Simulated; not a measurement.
Gas-phase electronic energies from the program, PBE0-D4/def2-TZVP geometries. CCSD(T)/CBS adds triple-zeta CCSD(T) − MP2 to the extrapolated MP2 energy (def2 sets, frozen cores). For Ge outer-core shells are correlated without core-valence functions, which leaves a few kJ/mol of doubt a bond. Scalar relativity is left out up to krypton. Each species was taken in one conformer, which may not be the lowest.

`N[SiH2][CH2][GeH3]` + `NCN[SiH3]` → `NC[SiH2]N` + `[SiH3]N[CH2][GeH3]`  (redistribution)

```csv
species,CCSD(T)/CBS(def2) energy (Eh)
`N[SiH2][CH2][GeH3]`,-2463.39234
`NCN[SiH3]`,-441.35396
`NC[SiH2]N`,-441.37230
`[SiH3]N[CH2][GeH3]`,-2463.35379
```

(1) Work out ΔE.

Largest T1 diagnostic among the species: 0.011.

Answers

(1) ΔE = (-441.37230) + (-2463.35379) − (-2463.39234) − (-441.35396) = 0.02021 Eh = +53.1 kJ/mol.

From PBE to PBE0 (25 % exact exchange), in def2-TZVPP and without D4, ΔE moves by +3.4 kJ/mol.

Wall times of runs on species here (12 to 13 atoms): PBE0-D4/def2-TZVPP single point (4 runs), 1.9 to 4.4 s each; CCSD(T)/def2-TZVPP single point (4 runs), 80 s to 5.3 min each. They ran on 4 threads of Arm Neoverse V1 or Arm Neoverse V2. The hosts were shared, and the program was a development build.
